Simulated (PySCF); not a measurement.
Job file and geometry (Å, from GFN2-xTB) of an NMR shielding run on SMILES [C]1([GeH2][PH2])=CC=CS1, C₄H₇GePS, GIAO PBE0/pcSseg-1 NMR shielding, non-relativistic, gas phase in PySCF 2.14.0, density-fitted response routines; density fitting, a coarse starting grid and PySCF grid level 2 are the driver's defaults:

```
$ OMP_NUM_THREADS=1 python probes_run.py task.json out

{"job": {"kind": "nmr", "xc": "PBE0", "basis": "pcSseg-1"}, "charge": 0, "multiplicity": 1}
P     -3.258824     0.404128     0.476097
Ge    -1.660383    -0.613944    -0.828457
C      0.167336    -0.133170    -0.371615
C      1.094292    -0.847281     0.325776
C      2.306999    -0.152111     0.521337
C      2.284079     1.090871    -0.021992
S      0.783312     1.429561    -0.783159
H     -2.547717     0.150464     1.643331
H     -2.668718     1.652967     0.322797
H     -1.743937    -2.115401    -0.715743
H     -1.878242    -0.291552    -2.284569
H      0.909819    -1.847820     0.679750
H      3.154601    -0.561049     1.042263
H      3.056706     1.833864    -0.027982
```

Q: Write the output of this run.

A: 
```
coarse grid: 58168 points
cycle   1  E = -2972.1176967303  dE =  3.897e-01  |g| = 8.953e-01  |ddm| = 3.857e+00
cycle   2  E = -2972.0710659355  dE =  4.663e-02  |g| = 9.554e-01  |ddm| = 1.107e+00
cycle   3  E = -2972.1772195840  dE = -1.062e-01  |g| = 1.601e-01  |ddm| = 8.218e-01
cycle   4  E = -2972.1830449172  dE = -5.825e-03  |g| = 7.651e-02  |ddm| = 2.727e-01
cycle   5  E = -2972.1844816362  dE = -1.437e-03  |g| = 9.600e-03  |ddm| = 8.381e-02
cycle   6  E = -2972.1845030992  dE = -2.146e-05  |g| = 3.797e-03  |ddm| = 1.361e-02
cycle   7  E = -2972.1845063209  dE = -3.222e-06  |g| = 9.719e-04  |ddm| = 4.047e-03
final grid: 119152 points
cycle   8  E = -2972.1845108511  dE =  2.501e-07  |g| = 1.451e-03  |ddm| = 3.650e-03
cycle   9  E = -2972.1845098084  dE =  1.043e-06  |g| = 2.498e-03  |ddm| = 4.276e-03
cycle  10  E = -2972.1845113856  dE = -1.577e-06  |g| = 3.002e-04  |ddm| = 2.645e-03
cycle  11  E = -2972.1845114093  dE = -2.366e-08  |g| = 4.465e-05  |ddm| = 2.982e-04
cycle  12  E = -2972.1845114098  dE = -5.220e-10  |g| = 8.864e-06  |ddm| = 6.446e-05
converged SCF energy = -2972.1845114098

GIAO shielding tensors (ppm)
atom      isotropic    diamagn.    paramagn.     s11        s22        s33       span
  0 P      594.236     965.985    -371.749    562.425    595.019    625.264     62.838
  1 Ge    1500.352    2755.188   -1254.836   1390.310   1514.099   1596.646    206.336
  2 C       40.574     266.285    -225.711    -33.359      9.269    145.812    179.171
  3 C       48.351     251.304    -202.953    -38.024     41.519    141.558    179.582
  4 C       55.682     253.911    -198.229    -26.033     41.789    151.289    177.323
  5 C       45.854     262.697    -216.844    -45.117     39.648    143.029    188.146
  6 S      251.118    1058.364    -807.246     87.467    275.319    390.569    303.102
  7 H       30.381      30.052       0.328     24.914     28.669     37.560     12.645
  8 H       30.248      29.982       0.266     24.175     28.987     37.582     13.407
  9 H       27.001      29.131      -2.130     19.614     22.653     38.738     19.124
 10 H       26.927      28.639      -1.712     19.744     22.599     38.440     18.696
 11 H       24.309      32.697      -8.388     20.283     23.553     29.089      8.806
 12 H       24.456      30.570      -6.114     21.170     24.864     27.333      6.162
 13 H       24.186      31.109      -6.923     21.281     23.642     27.634      6.354
```

Relativistic effects, spin–orbit coupling among them, are left out; they matter for Ge and for the light atoms bonded to it.

Size and cost of the density-fitted run: 192 basis functions, 36 s wall time on 1 thread of an Arm Neoverse V2, shared host; peak memory 0.8 GiB.
